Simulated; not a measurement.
The curium ion Cm2+, 94 electrons, occupied as [Rn] 5f7 7s1 (not the ground configuration). Calculated with a radial shooting solver on a logarithmic mesh with Libxc functionals: scalar-relativistic Kohn-Sham, PBE, spin-polarised, spherical densities, point nucleus; open shells are filled with parallel spins first (spin-orbit coupling, left out, can overturn this in heavy ions).

Radial electron density D(r) = 4 pi r^2 rho(r):

```
   r/bohr * D(r) (the largest magnitude, 190, reaches the edge; | marks zero)
0.0006126 |   *
0.0007132 |    *
0.0008369 |      *
0.0009743 |       *
 0.001143 |         *
 0.001342 |           *
 0.001562 |             *
 0.001833 |               *
 0.002134 |                  *
 0.002504 |                     *
 0.002939 |                         *
 0.003421 |                            *
 0.004015 |                               *
 0.004674 |                                  *
 0.005485 |                                     *
 0.006436 |                                       *
 0.007493 |                                        *
 0.008793 |                                       *
  0.01024 |                                      *
  0.01201 |                                     *
   0.0141 |                                   *
  0.01641 |                                  *
  0.01926 |                                    *
  0.02242 |                                       *
  0.02631 |                                            *
  0.03088 |                                                  *
  0.03594 |                                                     *
  0.04218 |                                                      *
  0.04911 |                                                   *
  0.05763 |                                              *
  0.06762 |                                           *
  0.07873 |                                            *
  0.09239 |                                                 *
   0.1084 |                                                     *
   0.1262 |                                                   *
   0.1481 |                                           *
   0.1724 |                                   *
   0.2023 |                                 *
   0.2375 |                                    *
   0.2764 |                                      *
   0.3244 |                                  *
   0.3777 |                         *
   0.4432 |                *
   0.5201 |             *
   0.6055 |            *
   0.7105 |           *
   0.8271 |         *
   0.9707 |      *
    1.139 |    *
    1.326 |   *
    1.556 |  *
    1.812 | *
    2.126 |*
    2.495 |*
    2.904 *
    3.408 *
    3.968 *
    4.656 *
    5.464 *
    6.361 *
    7.465 *
     8.69 *
```

D(r) has 4 maxima, at r = 0.00780, 0.0399, 0.112, 0.272 bohr, and minima at 0.0162, 0.0704, 0.196 bohr, inside which lie 1.83, 10.81, 30.20 electrons.

Time and hardware: the run behind this took 0.49 s of wall time on one thread (processor not recorded).
